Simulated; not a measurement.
The numbers below are computed, except where a source is named.
The europium ion Eu3+, configuration [Kr] 4d10 4f6 5s1.5 5p6 5f0.5 (fractional occupations, a model configuration).

Code: a radial shooting solver on a logarithmic mesh with Libxc functionals. Model: non-relativistic Kohn-Sham, SCAN, spin-polarised, spherical densities, point nucleus; open shells are filled with parallel spins first (spin-orbit coupling, left out, can overturn this in heavy ions); meta-GGA in the generalised Kohn-Sham scheme; relativity is left out, which matters for an element this heavy.

Energy parts (hartree):
part                       energy
total                 -10424.8212
kinetic                10421.7586
electron-nucleus      -24657.5374
Hartree                 4044.0286
exchange-correlation    -233.0710

Orbitals (lengths in bohr, moments of r in powers of bohr; r(max) is where P^2 peaks):
1s up: occ. 1; eigenvalue (hartree) -1677.526; <r> 0.02408; r(max) 0.01597
1s down: occ. 1; eigenvalue (hartree) -1677.523; <r> 0.02408; r(max) 0.01597
2s up: occ. 1; eigenvalue (hartree) -267.8258; <r> 0.1026; r(max) 0.08742
2s down: occ. 1; eigenvalue (hartree) -267.8176; <r> 0.1026; r(max) 0.08742
2p up: occ. 3; eigenvalue (hartree) -254.4731; <r> 0.08706; r(max) 0.06819
2p down: occ. 3; eigenvalue (hartree) -254.4675; <r> 0.08706; r(max) 0.06819
3s up: occ. 1; eigenvalue (hartree) -60.10642; <r> 0.2651; r(max) 0.2437
3s down: occ. 1; eigenvalue (hartree) -59.98238; <r> 0.2648; r(max) 0.2436
3p up: occ. 3; eigenvalue (hartree) -54.15032; <r> 0.2552; r(max) 0.2313
3p down: occ. 3; eigenvalue (hartree) -54.03386; <r> 0.2548; r(max) 0.2311
3d up: occ. 5; eigenvalue (hartree) -43.10648; <r> 0.2272; r(max) 0.1854
3d down: occ. 5; eigenvalue (hartree) -43.01568; <r> 0.2268; r(max) 0.1853
4s up: occ. 1; eigenvalue (hartree) -13.01681; <r> 0.5983; r(max) 0.5580
4s down: occ. 1; eigenvalue (hartree) -12.77141; <r> 0.5988; r(max) 0.5578
4p up: occ. 3; eigenvalue (hartree) -10.68615; <r> 0.6134; r(max) 0.5644
4p down: occ. 3; eigenvalue (hartree) -10.43601; <r> 0.6140; r(max) 0.5642
4d up: occ. 5; eigenvalue (hartree) -6.56763; <r> 0.6510; r(max) 0.5735
4d down: occ. 5; eigenvalue (hartree) -6.30857; <r> 0.6525; r(max) 0.5735
4f up: occ. 6; eigenvalue (hartree) -1.61211; <r> 0.8218; r(max) 0.5724
5s up: occ. 1; eigenvalue (hartree) -2.68207; <r> 1.408; r(max) 1.281
5s down: occ. 0.5; eigenvalue (hartree) -2.57173; <r> 1.445; r(max) 1.305
5p up: occ. 3; eigenvalue (hartree) -2.02185; <r> 1.551; r(max) 1.392
5p down: occ. 3; eigenvalue (hartree) -1.92991; <r> 1.592; r(max) 1.414
5f up: occ. 0.5; eigenvalue (hartree) -0.39852; <r> 4.501; r(max) 4.010

The highest occupied level is 5f up at -10.844 eV. Virial ratio -V/T = 2.00029. The spin density at the nucleus is 35.35 e/bohr^3 (1s 0.11, 2s -0.54, 3s -6.10, 4s 2.13, 5s 39.76).

Empty levels of this run are not shown, since the potential may be unsettled where no density lies.

Timing: the calculation behind this took 0.37 s on one thread (processor not recorded).
